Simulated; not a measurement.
The cluster C₇H₅⁺, relaxed as a singlet with RKS r2SCAN-D4/def2-SVP, starting from the GFN2-xTB geometry. Force threshold 0.02 eV/Å.

The restricted singlet is unstable towards broken spin symmetry in Hartree–Fock (as tested in another run); at r2SCAN-D4/def2-SVP this wasn't settled. Another isomer (singlet) lies 0.03 eV lower at r2SCAN-D4/def2-TZVP; other spin states weren't run for this one.

Start:

Cartesian coordinates in Å:
```
C 0.643 -1.025 0.934
C -0.526 0.542 -0.374
C 0.055 1.121 -1.516
C 1.268 0.390 -1.340
C 0.783 -0.247 -0.185
C -0.663 -0.756 1.428
C -1.375 0.190 0.643
H -0.284 1.842 -2.241
H 1.346 -1.706 1.379
H -1.070 -1.224 2.312
H 2.197 0.340 -1.883
H -2.375 0.532 0.843
```

(1) Estimate the energy that the relaxation releases and the steps that it takes.

(2) Does the start keep its bonding and symmetry?

(3) Predict the relaxed structure.

## Answers

(1) 0.06 eV, in 4 steps; 6 s on 4 threads of Arm Neoverse V2 on a shared host. No frequencies were taken in this run, so the end may be a saddle point.

(2) By distances, no bond broke or formed. The bond that changes most is C2–C5, from 1.54 to 1.52 Å (atoms count from 1). Point group C2v at the start, C2v at the end, both within 0.05 Å.

(3) 
Cartesian coordinates in Å:
```
C 0.656 -1.036 0.940
C -0.517 0.534 -0.369
C 0.050 1.128 -1.521
C 1.277 0.388 -1.344
C 0.772 -0.243 -0.183
C -0.664 -0.758 1.433
C -1.390 0.198 0.644
H -0.287 1.858 -2.265
H 1.368 -1.729 1.392
H -1.079 -1.232 2.329
H 2.218 0.348 -1.903
H -2.405 0.545 0.847
```
Bond lengths: 8 × C–C 1.38 to 1.52 Å; 5 × C–H 1.09 to 1.10 Å.
